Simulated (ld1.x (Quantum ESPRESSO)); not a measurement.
Which change was made? (Rn, TM)

ld1.x (Quantum ESPRESSO) 7.5 input, shortened:

```
&input
   title='Rn', zed=86., rel=1, dft='PZ', iswitch=3,
   config='[Xe] 4f14 5d10 6s2 6p6'
 /
 &inputp
   pseudotype=2, tm=.true., lloc=0,
   nlcc=.false.
 /
2
6P  2  1   6.00   0.00  2.15  2.15  0.0
6S  1  0   2.00   0.00  1.75  1.75  0.0
 &test
   configts(1)='6s2 6p6'
 /
```

Cutoffs, loose and tight: the cutoffs (Ry, on a coarse ladder) from which the occupation-weighted sum of valence levels, in a spherical-Bessel basis at the reference potential, stays within 10 and 1 mRy of its value at 400 Ry. They do not see the model core or the augmentation charge, which bear on the density cutoff. Test errors are all-electron minus pseudo excitation energies from the reference, over the configurations 6s2 6p5; 6s2 6p4; 6s2 6p3; 6s2 6p5.5; 6s1 6p6; 6s2 6p2 (two spin-polarised tests are not counted in the largest error); variants that change the core or the reference have their own tests.

The base gives: outcome: generated; cutoff, loose: 35 Ry; cutoff, tight: 60 Ry; bound ghosts: none; largest test error (meV): +108.

After one change the result is: outcome: generated; cutoff, loose: 35 Ry; cutoff, tight: 60 Ry; bound ghosts: none; largest test error (meV): +27. Which change was it?
A. wave 6p (bound): rc 2.15 bohr becomes 6p (bound): rc 3.20 bohr
B. wave 6p (bound): rc 2.15 bohr becomes 6p (bound): rc 1.34 bohr
C. wave 6p (bound): rc 2.15 bohr becomes 6p (bound): rc 2.84 bohr

C. The others give: wave 6p (bound): rc 2.15 bohr becomes 6p (bound): rc 1.34 bohr → outcome: generated; cutoff, loose: 260 Ry; cutoff, tight: over 300 Ry; bound ghosts: p; largest test error (meV): -92 | wave 6p (bound): rc 2.15 bohr becomes 6p (bound): rc 3.20 bohr → outcome: generated; cutoff, loose: 35 Ry; cutoff, tight: 60 Ry; bound ghosts: none; largest test error (meV): -139.

Timing: 4 timed runs behind this needed 2.8 to 4.1 s of wall time each, on one thread (processor not recorded).
